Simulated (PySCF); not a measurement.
Compound: C₆H₁₂OSi.
Geometry (GFN2-xTB, Å), atoms numbered from 1 in this order:
```xyz
20
C6H12OSi angstrom
C      2.8486    0.3758   -1.1991
C      2.4493    0.2432    0.0559
Si     0.6594    0.0171    0.6003
C     -0.1674   -1.5005   -0.2011
C     -1.6856   -1.3718   -0.0682
O     -2.2073   -0.1909   -0.6289
C     -1.9302    0.9797    0.1019
C     -0.4722    1.4333    0.0138
H      3.8856    0.5037   -1.4706
H      2.1507    0.3628   -2.0208
H      3.1964    0.2643    0.8378
H      0.6025   -0.0965    2.0708
H      0.1449   -2.4397    0.2535
H      0.0829   -1.5553   -1.2613
H     -1.9688   -1.4345    0.9947
H     -2.1882   -2.1817   -0.6061
H     -2.5946    1.7383   -0.3236
H     -2.2061    0.8315    1.1583
H     -0.3523    2.3406    0.6043
H     -0.2529    1.6912   -1.0231
```

Computed with PBE0/pcSseg-1 in PySCF (dipole) on a GFN2-xTB geometry, gas phase.

Take the most abundant isotopes and a rigid rotor. The values belong to one conformer with, in the numbering `[CH2:1]=[CH:2][SiH:3]1[CH2:4][CH2:5][O:6][CH2:7][CH2:8]1`, C1–C2–Si3–C4 57°, C2–Si3–C4–C5 -163°, Si3–C4–C5–O6 57°, C4–C5–O6–C7 -73°, C5–O6–C7–C8 72°.

(1) Give the principal moments of inertia and the rotational constants in cm⁻¹.

(2) Classify the top.

(3) Is it planar, by Δ = Ic − Ia − Ib?

(4) Give the other two planar moments, Paa and Pbb, and the rms extents of the mass along the axes.

(5) Which lines would a microwave search look for?

Answers

(1) Ia = 163.67, Ib = 446.12, Ic = 510.02 u·Å²; 505379 MHz·u·Å²/I gives 3088, 1133 and 990.9 MHz, that is A = 0.10300, B = 0.03779, C = 0.03305 cm⁻¹.

(2) An asymmetric top; Ray's κ = -0.865.

(3) Not planar: Δ = Ic − Ia − Ib = -99.77 u·Å². For a rigid frame Δ = −2 Σ m c², so Σ m c² = 49.88 u·Å² lies off the ab plane: 16.45 from hydrogen and 33.43 from heavier atoms. The atom farthest from that plane is 2.18 Å away.

(4) Paa = Σ m a² = (Ib + Ic − Ia)/2 = 396.23 and Pbb = Σ m b² = (Ia + Ic − Ib)/2 = 113.78 u·Å². With the mass M = 128.07 u, the rms extents √(P/M) along a, b and c are 1.76, 0.94, 0.62 Å.

(5) The dipole components are |μa| = 1.01 D, |μb| = 0.00 D, |μc| = 0.54 D; the mirror of this Cs structure is the ac plane, so μb vanishes by symmetry and there are no b-type lines. The squared components, which scale the intensities, stand as 1.00 : 0.29 (a : c). Some lines, for components of 0.1 D or more:

| type | branch | J(Ka,Kc) | MHz | lower level (cm⁻¹) |
| --- | --- | --- | --- | --- |
| a | Q | 2(1,1) ← 2(1,2) | 426 | 0.273 |
| a | Q | 3(1,2) ← 3(1,3) | 851 | 0.478 |
| c | Q | 3(1,3) ← 3(0,3) | 1633 | 0.424 |
| c | Q | 2(1,2) ← 2(0,2) | 1821 | 0.212 |
| c | Q | 1(1,1) ← 1(0,1) | 1955 | 0.071 |
| a | R | 1(0,1) ← 0(0,0) | 2124 | 0.000 |
| a | R | 2(1,2) ← 1(1,1) | 4106 | 0.136 |
| c | R | 1(1,0) ← 0(0,0) | 4221 | 0.000 |
| a | R | 2(0,2) ← 1(0,1) | 4240 | 0.071 |
| a | R | 2(1,1) ← 1(1,0) | 4389 | 0.141 |
| c | Q | 3(2,2) ← 3(1,2) | 5657 | 0.507 |
| c | Q | 2(2,1) ← 2(1,1) | 5865 | 0.287 |
| a | R | 3(1,3) ← 2(1,2) | 6154 | 0.273 |
| a | R | 3(0,3) ← 2(0,2) | 6342 | 0.212 |
| a | R | 3(2,2) ← 2(2,1) | 6371 | 0.483 |
| a | R | 3(2,1) ← 2(2,0) | 6401 | 0.483 |
| c | R | 2(1,1) ← 1(0,1) | 6486 | 0.071 |
| a | R | 3(1,2) ← 2(1,1) | 6579 | 0.287 |
| c | R | 3(1,2) ← 2(0,2) | 8826 | 0.212 |
| c | Q | 3(3,1) ← 3(2,1) | 10097 | 0.697 |
| c | R | 2(2,1) ← 1(1,1) | 10396 | 0.136 |
| c | R | 3(2,1) ← 2(1,1) | 12273 | 0.287 |
| c | R | 3(2,2) ← 2(1,2) | 12662 | 0.273 |
| c | R | 3(3,0) ← 2(2,0) | 16499 | 0.483 |
| c | R | 3(3,1) ← 2(2,1) | 16506 | 0.483 |

Whether it is a minimum is left open (no frequencies). These are rigid-rotor constants of the computed structure; measured ground-state constants (B0) also hold zero-point vibration.

The PBE0/pcSseg-1 NMR shielding run behind this (20 atoms in its input) took 54 s (wall time) on one thread (processor not recorded).
